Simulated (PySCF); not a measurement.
CaCl2 (SMILES [Cl][Ca][Cl]), singlet, at a GFN2-xTB geometry (strongly bent here, whereas the real gas-phase molecule is linear or nearly so; the dipole moment belongs to the bent shape).

Here is a job for PySCF.
```python
from pyscf import gto, scf, dft

mol = gto.Mole()
mol.atom = '''
    Ca    0.20833325   -0.77248415   -0.00231624
    Cl    1.27221329    0.83465715   -1.36523888
    Cl   -1.51731124    0.07414773    1.36796387
'''
mol.basis = 'cc-pvdz'
mol.verbose = 4
mol.build()

mf = dft.RKS(mol)
mf.xc = 'blyp'
mf.kernel()
mf.analyze()
```

### Question
What does this run give for the nuclear repulsion energy, number of basis functions, total energy, HOMO-LUMO gap, HOMO energy, dipole moment?

### Answer

```yaml
nuclear_repulsion_energy: 190.8754 Eh
number_of_basis_functions: 63
total_energy: -43488.2681 eV
HOMO-LUMO gap: 3.69 eV
HOMO energy: -6.47 eV
dipole_moment: 6.80 D
```
